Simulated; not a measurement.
Species: Ac5+. Configuration: [Hg] 6p4.

Method: Dirac Kohn-Sham, relativistic LDA (MacDonald-Vosko exchange, VWN5 correlation), spin-unpolarised, spherical densities, finite nucleus; open shells fill j = l - 1/2 first; Fermi nuclear charge, rms radius 5.6697 fm; computed with a radial shooting solver on a logarithmic mesh with Libxc functionals.

Energy parts (Ry):
part                        energy
total                  -51391.4448
kinetic                 61533.2424
electron-nucleus      -131207.5353
Hartree                 19033.2500
exchange-correlation     -750.4019

Orbitals (lengths in bohr, moments of r in powers of bohr; r(max) is where P^2 peaks; r(90%) holds 90 % of the orbital's charge):
[
 {"orbital": "1s1/2", "occ.": "2", "eigenvalue (Ry)": "-7789.931", "<r>": "0.01441", "r(90%)": "0.0266", "r(max)": "0.008669", "<r^2>": "0.0002903"},
 {"orbital": "2s1/2", "occ.": "2", "eigenvalue (Ry)": "-1441.146", "<r>": "0.05973", "r(90%)": "0.0942", "r(max)": "0.05130", "<r^2>": "0.004295"},
 {"orbital": "2p1/2", "occ.": "2", "eigenvalue (Ry)": "-1390.095", "<r>": "0.04856", "r(90%)": "0.0818", "r(max)": "0.03690", "<r^2>": "0.002977"},
 {"orbital": "2p3/2", "occ.": "4", "eigenvalue (Ry)": "-1154.891", "<r>": "0.05832", "r(90%)": "0.0948", "r(max)": "0.04541", "<r^2>": "0.004144"},
 {"orbital": "3s1/2", "occ.": "2", "eigenvalue (Ry)": "-362.2847", "<r>": "0.1553", "r(90%)": "0.229", "r(max)": "0.1445", "<r^2>": "0.02774"},
 {"orbital": "3p1/2", "occ.": "2", "eigenvalue (Ry)": "-338.7503", "<r>": "0.1460", "r(90%)": "0.221", "r(max)": "0.1339", "<r^2>": "0.02497"},
 {"orbital": "3p3/2", "occ.": "4", "eigenvalue (Ry)": "-284.9774", "<r>": "0.1637", "r(90%)": "0.245", "r(max)": "0.1509", "<r^2>": "0.03113"},
 {"orbital": "3d3/2", "occ.": "4", "eigenvalue (Ry)": "-246.7181", "<r>": "0.1413", "r(90%)": "0.220", "r(max)": "0.1162", "<r^2>": "0.02343"},
 {"orbital": "3d5/2", "occ.": "6", "eigenvalue (Ry)": "-235.5488", "<r>": "0.1466", "r(90%)": "0.226", "r(max)": "0.1208", "<r^2>": "0.02508"},
 {"orbital": "4s1/2", "occ.": "2", "eigenvalue (Ry)": "-92.65075", "<r>": "0.3388", "r(90%)": "0.486", "r(max)": "0.3220", "<r^2>": "0.1297"},
 {"orbital": "4p1/2", "occ.": "2", "eigenvalue (Ry)": "-82.09031", "<r>": "0.3375", "r(90%)": "0.490", "r(max)": "0.3181", "<r^2>": "0.1298"},
 {"orbital": "4p3/2", "occ.": "4", "eigenvalue (Ry)": "-68.28516", "<r>": "0.3733", "r(90%)": "0.540", "r(max)": "0.3516", "<r^2>": "0.1584"},
 {"orbital": "4d3/2", "occ.": "4", "eigenvalue (Ry)": "-51.16090", "<r>": "0.3715", "r(90%)": "0.551", "r(max)": "0.3397", "<r^2>": "0.1592"},
 {"orbital": "4d5/2", "occ.": "6", "eigenvalue (Ry)": "-48.58522", "<r>": "0.3825", "r(90%)": "0.567", "r(max)": "0.3496", "<r^2>": "0.1685"},
 {"orbital": "4f5/2", "occ.": "6", "eigenvalue (Ry)": "-26.03381", "<r>": "0.3761", "r(90%)": "0.586", "r(max)": "0.2996", "<r^2>": "0.1665"},
 {"orbital": "4f7/2", "occ.": "8", "eigenvalue (Ry)": "-25.38186", "<r>": "0.3816", "r(90%)": "0.595", "r(max)": "0.3039", "<r^2>": "0.1713"},
 {"orbital": "5s1/2", "occ.": "2", "eigenvalue (Ry)": "-22.69143", "<r>": "0.7160", "r(90%)": "1.01", "r(max)": "0.6763", "<r^2>": "0.5733"},
 {"orbital": "5p1/2", "occ.": "2", "eigenvalue (Ry)": "-18.68782", "<r>": "0.7482", "r(90%)": "1.07", "r(max)": "0.6984", "<r^2>": "0.6290"},
 {"orbital": "5p3/2", "occ.": "4", "eigenvalue (Ry)": "-15.55733", "<r>": "0.8279", "r(90%)": "1.18", "r(max)": "0.7705", "<r^2>": "0.7696"},
 {"orbital": "5d3/2", "occ.": "4", "eigenvalue (Ry)": "-9.67759", "<r>": "0.9406", "r(90%)": "1.37", "r(max)": "0.8434", "<r^2>": "1.005"},
 {"orbital": "5d5/2", "occ.": "6", "eigenvalue (Ry)": "-9.21859", "<r>": "0.9693", "r(90%)": "1.41", "r(max)": "0.8680", "<r^2>": "1.067"},
 {"orbital": "6s1/2", "occ.": "2", "eigenvalue (Ry)": "-6.33335", "<r>": "1.553", "r(90%)": "2.19", "r(max)": "1.447", "<r^2>": "2.681"},
 {"orbital": "6p1/2", "occ.": "2", "eigenvalue (Ry)": "-5.14288", "<r>": "1.706", "r(90%)": "2.42", "r(max)": "1.573", "<r^2>": "3.241"},
 {"orbital": "6p3/2", "occ.": "2", "eigenvalue (Ry)": "-4.55327", "<r>": "1.878", "r(90%)": "2.65", "r(max)": "1.740", "<r^2>": "3.922"}
]

The highest occupied level is 6p3/2 at -61.950 eV. The electron density at the nucleus is 4.763e+06 e/bohr^3. For comparison, the ionisation energy in NIST's Atomic Spectra Database is 67 eV (theoretical). In exact Kohn-Sham theory the highest level is minus the ionisation energy, but local and semilocal functionals leave it too shallow, through self-interaction and a potential that decays too fast; potentials with the right tail come closer.

Beside tabulated values, note that spin-unpolarised runs miss the spin-polarisation part of the exchange energy of open shells.

The calculation behind this took 0.15 s of wall time on one thread (processor not recorded).
